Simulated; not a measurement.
Polarisabilities and homonuclear dispersion coefficients (atomic units). Code: a radial shooting solver on a logarithmic mesh with Libxc functionals. Model: scalar-relativistic Kohn-Sham, PBE, spin-unpolarised, spherical densities, finite nucleus; Fermi nuclear charge, rms radius of each element as measured or else 0.836 A^(1/3) + 0.57 fm. Response by self-consistent Sternheimer equations with the Hartree and adiabatic LDA kernel, the relativistic mass of each level held fixed and spin-orbit coupling left out. For heavy and open-shell atoms this level of theory can miss by tens of per cent. "Uncoupled" leaves out the induced potential. Quadrupole and octupole values are given only where no p, d or f shell is open.

species  configuration  alpha1 (bohr^3)  alpha1, uncoupled  alpha2 (bohr^5)  alpha3 (bohr^7)     C6     C8  recommended alpha1
Rn                [Rn]            36.01              60.58            313.9             5972  444.7  19940            35 +/- 2
Rn+           [Hg] 6p5            22.70              37.66                -                -  232.3      -                   -
Rn2+          [Hg] 6p4            15.66              25.77                -                -  134.7      -                   -
Rn3+          [Hg] 6p3            11.28              18.63                -                -  82.34      -                   -
Rn4+          [Hg] 6p2            8.308              13.94                -                -  51.72      -                   -
Rn5+          [Hg] 6p1            6.172              10.66                -                -  32.86      -                   -
Rn6+              [Hg]            4.585              8.268            7.764            32.43  20.91  208.1                   -

Recommended values: Schwerdtfeger and Nagle, table of static dipole polarisabilities (2023 update), measured or computed.

Beside tabulated values, note that spin-unpolarised runs miss the spin-polarisation part of the exchange energy of open shells.

Run times: 7 timed runs behind this took 1.6 to 7.8 s of wall time each (median 1.9 s), on one thread (processor not recorded).
